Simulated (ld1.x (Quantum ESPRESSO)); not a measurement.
**Plane-wave convergence, PAW potential for Si (Z = 14)**

- Element: Si (Z = 14)
- Generator: ld1.x (Quantum ESPRESSO) 7.5
- Type: PAW
- Functional: PBEsol
- Relativity: non-relativistic
- Frozen core: [Ne]
- Valence charge: 4
- Reference configuration: 3s2 3p2
- Partial waves: 3s (bound): rcut 1.90, rcutus 2.10 bohr; 3s channel at 1.65 Ry: rcut 1.90, rcutus 2.10 bohr; 3p (bound): rcut 1.50, rcutus 1.95 bohr; 3p channel at 0.3 Ry: rcut 1.50, rcutus 1.95 bohr; 3d channel at -0.05 Ry: rcut 1.60, rcutus 2.20 bohr; 3d channel at 1.5 Ry: rcut 1.60, rcutus 2.20 bohr
- Local potential: all-electron potential smoothed inside 1.90 bohr (lloc = -1)
- Core correction: a·sin(br)/r model core inside 1.55 bohr
- Augmentation charge: PSQ, inside the norm-conserving radii

The pseudo-atom Hamiltonian at the reference potential is diagonalised in spherical Bessel functions j_l(qr) that vanish at 20 bohr, with q² up to the cutoff. All-electron valence levels (Ry): 3s -0.7882, 3p -0.2989.

**Question.** How do the lowest levels (Ry) of each channel move with the cutoff, and are there ghosts?

**Answer.**

| cutoff (Ry) | s #1 | s #2 | p #1 | d #1 | d #2 | f #1 | Σ f·Δε (mRy) |
| --- | --- | --- | --- | --- | --- | --- | --- |
| 8 | -0.7881 | -0.0223 | -0.2967 | 0.0570 | 0.1354 | 0.1099 | 4.6 |
| 10 | -0.7881 | -0.0223 | -0.2979 | 0.0568 | 0.1347 | 0.1099 | 2.1 |
| 12 | -0.7881 | -0.0223 | -0.2984 | 0.0568 | 0.1343 | 0.1099 | 1.1 |
| 15 | -0.7882 | -0.0223 | -0.2987 | 0.0567 | 0.1341 | 0.1099 | 0.5 |
| 18 | -0.7882 | -0.0223 | -0.2988 | 0.0567 | 0.1340 | 0.1099 | 0.2 |
| 21 | -0.7882 | -0.0223 | -0.2988 | 0.0567 | 0.1340 | 0.1099 | 0.1 |
| 400 | -0.7882 | -0.0223 | -0.2989 | 0.0567 | 0.1340 | 0.1099 | 0.0 |

Result: no extra level below or beside the all-electron valence levels (s, p, d, f tested); 10 mRy is reached at 8 Ry and 1 mRy at 15 Ry.

Test run stopped at test 3 of 7 (negative rho).

Run time: the run behind this took 2.8 s (wall time) on one thread (processor not recorded).
